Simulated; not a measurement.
The numbers below are computed, except where a source is named.
Numerical settings for neutral livermorium, [Rn] 5f14 6d10 7s2 7p4. Code: a radial shooting solver on a logarithmic mesh with Libxc functionals. Model: scalar-relativistic Kohn-Sham, r2SCAN, spin-polarised, spherical densities, finite nucleus; open shells are filled with parallel spins first (spin-orbit coupling, left out, can overturn this in heavy ions); meta-GGA in the generalised Kohn-Sham scheme; Fermi nuclear charge, rms radius 6.12 fm (estimated from 0.836 A^(1/3) + 0.57 fm). The defaults (mesh step 0.008 in ln r, mesh end at 40 bohr or more with all orbitals vanishing there, Anderson mixing 0.5 over 9 steps, residual threshold near 1e-9 with the energy settled to 1e-9 hartree or 1e-11 of itself, here a cap of 94 iterations) give E = -51652.061 hartree and 7p at -4.344 eV in 11 iterations. Run on one thread of a shared host, so times are rough (Arm Neoverse V2): 0.32 s of CPU time, 0.32 s wall, 11 iterations on 2440 mesh points. Changes against that run (0 stands for a change within the tolerance of the run):

setting                     iterations         converged  E (mhartree)  e(7p) (meV)  CPU (s)
mesh step in ln r 0.12               2                no      diverged            -     0.01
mesh step in ln r 0.005             11               yes             0            0      0.5
mesh step in ln r 0.012             11               yes             0            0     0.22
mesh end (bohr) 3                   10  level above zero     +3.88e+03    +3.19e+04     0.25
mesh end (bohr) 5                   10               yes          +196     +3.5e+03     0.28
residual threshold 1e-13            27               yes             0      +0.0574      0.5
residual threshold 1e-16            94                no             0      +0.0574     0.99
mixing 0.2                          14               yes             0      +0.0665      0.4
linear mixing, mixing 0.2           63               yes      +0.00343       +0.054      1.4
linear mixing, mixing 0.05          94                no         -7.08        -25.3      2.4
mixing history 20                   11               yes             0            0     0.32
iteration cap 8                      8                no       -0.0153       +0.716     0.25

Settled on a wrong energy, with an occupied level pushed above zero by the early mesh end: mesh end (bohr) 3 (+3.88 hartree). Apart from these: settings that end as converged yet miss the energy by more than 1 mhartree: mesh end (bohr) 5 (+0.196 hartree). A mesh that ends early acts as a hard wall.
